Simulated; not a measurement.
The first iterations of a band of GeH4 + H3Si (9 atoms, charge 0, multiplicity 2).

Method: UKS B3LYP-D4/def2-SVP.

```
movable images  : 5
climbing image  : yes
spring          : 5.0 eV/Å²
optimiser       : quadratic models (default)
start path      : through a guess of the saddle point
force threshold : 0.05 eV/Å
iteration limit : 60
end points      : relaxed
```

Image 0:

```xyz
9
Properties=species:S:1:pos:R:3
Ge 0.003 0.000 -0.447
H 0.002 0.001 1.097
H 1.455 0.000 -0.961
H -0.723 1.257 -0.963
H -0.723 -1.257 -0.961
Si -0.011 0.000 4.204
H -0.769 -1.195 4.679
H 1.419 -0.067 4.630
H -0.653 1.262 4.675
```

Image 6:

```xyz
9
Properties=species:S:1:pos:R:3
Ge 0.001 0.000 -0.706
H 0.000 0.000 2.555
H 1.470 0.000 -1.194
H -0.734 1.272 -1.193
H -0.734 -1.272 -1.193
Si 0.000 0.000 4.048
H -0.759 -1.182 4.546
H 1.404 -0.066 4.545
H -0.644 1.249 4.546
```

| iteration | highest image above the first end (eV) | largest band force component (eV/Å) |
| --- | --- | --- |
| 1 | 0.156 | 1.666 |
| 2 | 0.199 | 0.688 |
| 3 | 0.063 | 0.646 |

**Question.** Does the band converge within its limit, and where does its top end?

**Answer.** The run converged. It ended after 9 iterations with the highest image 0.108 eV above the first end. A vibrational analysis at the climbing image gives 2 clearly imaginary modes (576i, 52i cm⁻¹): a point of higher order, so a lower path passes nearby.

The run took 2.1 min on 2 threads of AMD EPYC 7R43 64-Core Processor (Zen 3) (shared host), peak memory 0.26 GiB.
